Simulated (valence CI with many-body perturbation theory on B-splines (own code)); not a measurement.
## E1 line list for Rg98+

Level of theory: relativistic CI+MBPT: three valence electrons over a frozen Dirac-Fock core [Ne], radial functions for each j: 11 s, 11 p, 9 d, 7 f, 5 g, 2 h, 1 i, with the one-electron correlation potential Σ1 (screened to all orders), the two-electron term Σ2, the three-electron term Σ3, Breit, model QED; selected single and double excitations, second order for the rest (own B-spline code, finite nucleus).

The last digits are not significant, and no measured levels were compared; by estimate large intervals hold to a few tenths of a per cent, small ones and those within an open d or f shell to about a per cent. The start configuration was taken from a lighter ion of the sequence.

Lines 151 to 200 of 243 in falling wavelength, among levels below 7604.4 eV, chosen from the strongest by gf and those to the six lowest levels. Wavelengths and rates use the calculated energies. Electric multipoles are in the length gauge, E1 and E2 with the static RPA response of the core. Weak lines are less certain than strong ones. Lines between different terms over intervals too small for the method are left out, as are lines whose strength nearly cancels. The highest levels of a list are the least certain.

Levels are named by their leading jj configuration (3d3/2^4 stands for four electrons in 3d with j = 3/2), which in mixed levels can hold well under half, so a name can repeat and another be missing. Letters in brackets count levels of one name in rising energy.

| λ vac (nm) | Upper | Lower | A (s⁻¹) | log gf | Branch % |
| --- | --- | --- | --- | --- | --- |
| 0.3818 | (3p1/2 3p3/2 3d3/2) J=5/2 [b] | (3s 3p1/2 3d3/2) J=5/2 | 5.97e+13 | -0.11 | 34.8 |
| 0.3818 | (3s 3p3/2 3d3/2) J=3/2 [b] | (3s 3p1/2 3p3/2) J=1/2 | 1.01e+14 | -0.06 | 33.1 |
| 0.3814 | (3p1/2 3p3/2 3d3/2) J=1/2 [b] | (3p1/2^2 3p3/2) J=3/2 | 8.97e+13 | -0.41 | 69.7 |
| 0.3812 | (3s 3p3/2 3d3/2) J=5/2 [b] | (3s 3p1/2 3p3/2) J=5/2 | 1.29e+14 | 0.23 | 62.1 |
| 0.3810 | (3s 3p1/2 3d3/2) J=1/2 | (3s 3p1/2^2) J=1/2 | 1.37e+14 | -0.23 | 99.9 |
| 0.3807 | (3s 3d3/2 3d5/2) J=5/2 [b] | (3s 3p1/2 3d5/2) J=3/2 | 7.23e+13 | -0.03 | 34.5 |
| 0.3806 | (3p1/2 3d3/2^2) J=1/2 | (3p1/2^2 3d3/2) J=3/2 | 1.04e+14 | -0.34 | 99.7 |
| 0.3806 | (3s 3d3/2 3d5/2) J=5/2 [a] | (3s 3p1/2 3d5/2) J=5/2 [a] | 1.01e+14 | 0.12 | 81.7 |
| 0.3804 | (3s 3d3/2^2) J=1/2 | (3s 3p1/2 3d3/2) J=3/2 [b] | 1.80e+14 | -0.11 | 52.1 |
| 0.3803 | (3s 3d3/2 3d5/2) J=7/2 [b] | (3s 3p1/2 3d5/2) J=5/2 [b] | 1.47e+14 | 0.41 | 80.8 |
| 0.3802 | (3s 3d3/2 3d5/2) J=5/2 [b] | (3s 3p1/2 3d5/2) J=5/2 [b] | 1.03e+14 | 0.13 | 49.4 |
| 0.3802 | (3p1/2 3d3/2^2) J=3/2 | (3p1/2^2 3d3/2) J=3/2 | 2.05e+14 | 0.25 | 99.7 |
| 0.3799 | (3s 3p3/2 3d3/2) J=1/2 [a] | (3s 3p1/2 3p3/2) J=3/2 [a] | 1.03e+14 | -0.35 | 95.0 |
| 0.3796 | (3s 3d3/2 3d5/2) J=9/2 | (3s 3p1/2 3d5/2) J=7/2 | 1.87e+14 | 0.61 | 98.6 |
| 0.3794 | (3p1/2 3p3/2 3d5/2) J=3/2 [b] | (3s 3p1/2 3d5/2) J=5/2 [a] | 1.89e+13 | -0.79 | 22.2 |
| 0.3794 | (3s 3p3/2 3d3/2) J=3/2 [a] | (3s 3p1/2 3p3/2) J=3/2 [a] | 1.93e+14 | 0.22 | 88.9 |
| 0.3792 | (3s 3d3/2 3d5/2) J=3/2 [a] | (3s 3p1/2 3d5/2) J=5/2 [a] | 1.05e+14 | -0.04 | 92.4 |
| 0.3790 | (3s 3d3/2 3d5/2) J=7/2 [a] | (3s 3p1/2 3d5/2) J=5/2 [a] | 3.39e+13 | -0.23 | 26.3 |
| 0.3790 | (3s 3d3/2 3d5/2) J=3/2 [b] | (3s 3p1/2 3d5/2) J=3/2 | 1.29e+14 | 0.05 | 61.1 |
| 0.3785 | (3s 3p3/2 3d3/2) J=3/2 [b] | (3s 3p1/2 3p3/2) J=3/2 [b] | 1.47e+14 | 0.10 | 48.5 |
| 0.3785 | (3s 3d3/2 3d5/2) J=3/2 [b] | (3s 3p1/2 3d5/2) J=5/2 [b] | 7.61e+13 | -0.18 | 35.9 |
| 0.3784 | (3s 3d3/2^2) J=3/2 | (3s 3p1/2 3d3/2) J=3/2 [a] | 1.27e+14 | 0.04 | 65.4 |
| 0.3783 | (3p1/2 3p3/2^2) J=1/2 | (3s 3p1/2 3p3/2) J=3/2 [a] | 1.01e+11 | -3.36 | 0.1 |
| 0.3782 | (3s 3d3/2 3d5/2) J=7/2 [b] | (3s 3p1/2 3d5/2) J=7/2 | 3.07e+13 | -0.28 | 16.8 |
| 0.3781 | (3s 3d3/2 3d5/2) J=5/2 [b] | (3s 3p1/2 3d5/2) J=7/2 | 1.19e+13 | -0.82 | 5.7 |
| 0.3781 | (3p1/2 3p3/2 3d3/2) J=3/2 [b] | (3p1/2^2 3p3/2) J=3/2 | 1.27e+14 | 0.04 | 42.4 |
| 0.3780 | (3s 3p1/2 3d3/2) J=3/2 [b] | (3s 3p1/2^2) J=1/2 | 2.56e+14 | 0.34 | 100.0 |
| 0.3779 | (3s 3p3/2 3d3/2) J=1/2 [b] | (3s 3p1/2 3p3/2) J=1/2 | 1.67e+14 | -0.14 | 43.0 |
| 0.3777 | (3s^2 3d3/2) J=3/2 | (3s^2 3p1/2) J=1/2 | 2.59e+14 | 0.34 | 100.0 |
| 0.3775 | (3s 3p3/2 3d3/2) J=5/2 [b] | (3s 3p1/2 3p3/2) J=3/2 [a] | 2.37e+13 | -0.52 | 11.4 |
| 0.3774 | (3s 3d3/2^2) J=1/2 | (3s 3p1/2 3d3/2) J=1/2 | 1.63e+14 | -0.16 | 47.3 |
| 0.3774 | (3s 3d3/2 3d5/2) J=1/2 | (3s 3p1/2 3d5/2) J=3/2 | 2.18e+14 | -0.03 | 97.8 |
| 0.3766 | (3s 3p3/2 3d3/2) J=5/2 [c] | (3s 3p1/2 3p3/2) J=3/2 [b] | 2.58e+13 | -0.48 | 7.0 |
| 0.3758 | (3s 3p3/2 3d3/2) J=3/2 [b] | (3s 3p1/2 3p3/2) J=5/2 | 5.73e+09 | -4.31 | 0.0 |
| 0.3753 | (3s 3d3/2^2) J=5/2 | (3p1/2^2 3p3/2) J=3/2 | 8.28e+12 | -0.98 | 2.3 |
| 0.3750 | (3s 3d3/2 3d5/2) J=5/2 [b] | (3s 3p1/2 3d5/2) J=5/2 [a] | 1.83e+13 | -0.64 | 8.7 |
| 0.3748 | (3s 3d3/2^2) J=5/2 | (3s 3p1/2 3d3/2) J=5/2 | 9.08e+13 | 0.06 | 25.5 |
| 0.3747 | (3s 3p3/2 3d3/2) J=1/2 [b] | (3s 3p1/2 3p3/2) J=3/2 [b] | 1.77e+12 | -2.13 | 0.5 |
| 0.3739 | (3s 3p3/2 3d3/2) J=5/2 [c] | (3s 3p1/2 3p3/2) J=5/2 | 4.34e+13 | -0.26 | 11.8 |
| 0.3736 | (3p1/2 3p3/2 3d3/2) J=3/2 [b] | (3s 3p1/2 3d3/2) J=3/2 [a] | 2.44e+13 | -0.69 | 8.2 |
| 0.3722 | (3s 3p3/2 3d3/2) J=3/2 [b] | (3s 3p1/2 3p3/2) J=3/2 [a] | 6.78e+12 | -1.25 | 2.2 |
| 0.3709 | (3s 3d3/2^2) J=5/2 | (3s 3p1/2 3d3/2) J=3/2 [a] | 5.08e+12 | -1.20 | 1.4 |
| 0.3704 | (3s 3p3/2 3d3/2) J=5/2 [c] | (3s 3p1/2 3p3/2) J=3/2 [a] | 2.20e+12 | -1.57 | 0.6 |
| 0.3685 | (3s 3p3/2 3d3/2) J=1/2 [b] | (3s 3p1/2 3p3/2) J=3/2 [a] | 1.19e+11 | -3.31 | 0.0 |
| 0.3319 | (3s 3p3/2 3d5/2) J=5/2 [a] | (3s 3p1/2 3p3/2) J=3/2 [b] | 3.01e+11 | -2.53 | 1.2 |
| 0.3300 | (3s 3p3/2 3d5/2) J=3/2 [a] | (3s 3p1/2 3p3/2) J=3/2 [b] | 6.07e+11 | -2.40 | 3.2 |
| 0.3298 | (3s 3p3/2 3d5/2) J=5/2 [a] | (3s 3p1/2 3p3/2) J=5/2 | 8.41e+11 | -2.08 | 3.3 |
| 0.3288 | (3s 3p3/2 3d5/2) J=7/2 [a] | (3s 3p1/2 3p3/2) J=5/2 | 5.05e+11 | -2.18 | 7.8 |
| 0.3281 | (3s 3p1/2 3d5/2) J=3/2 | (3s 3p1/2^2) J=1/2 | 2.17e+12 | -1.85 | 39.8 |
| 0.3279 | (3s 3p3/2 3d5/2) J=3/2 [a] | (3s 3p1/2 3p3/2) J=5/2 | 1.17e+10 | -4.12 | 0.1 |

(1) How does gf follow from A for the line at 0.3750 nm?

Results:

(1) gf = 1.4992 × (2J+1)_upper × A / σ², with σ = 26668188 cm⁻¹ and 2J+1 = 6: gf = 0.231.

Cost: the run behind this needed 1.8 min (wall time) on one thread of Arm Neoverse V1. The host was shared with other jobs.
